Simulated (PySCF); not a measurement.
**Finite-field polarisability of Xe+ (xenon, charge +1)**

[Kr] 4d10 5s2 5p5, 2P determinant. Computed with PySCF 2.14 in def2-TZVPPD with the def2 core potential (28 electrons), with scalar relativity through the core potential. Frozen: 4s2 4p6 4d10. Energy changes in a uniform field (μhartree):

```tsv
axis	F (au)	HF	MP2	CCSD	CCSD(T)
x	0.0034	-99.095	-98.594	-98.337	-98.313
x	0.0068	-396.413	-394.412	-393.384	-393.289
y	0.0033	-98.410	-98.265	-98.000	-98.066
y	0.0066	-393.710	-393.135	-392.074	-392.337
```

By symmetry the remaining axis equals y.

(1) Derive α along x at CCSD(T) from the two fields.

(2) And the mean polarisability at each level?

Answers

(1) With ΔE = −αF²/2 − γF⁴/24, α = −(16 ΔE(F) − ΔE(2F))/(6F²) = 17.01 bohr³.

(2) The components xx, yy, zz at CCSD(T) are 17.01, 18.01, 18.01, the third axis being equal by symmetry to one of the two computed. Means: HF 17.76, MP2 17.72, CCSD 17.67, CCSD(T) 17.68 bohr³.
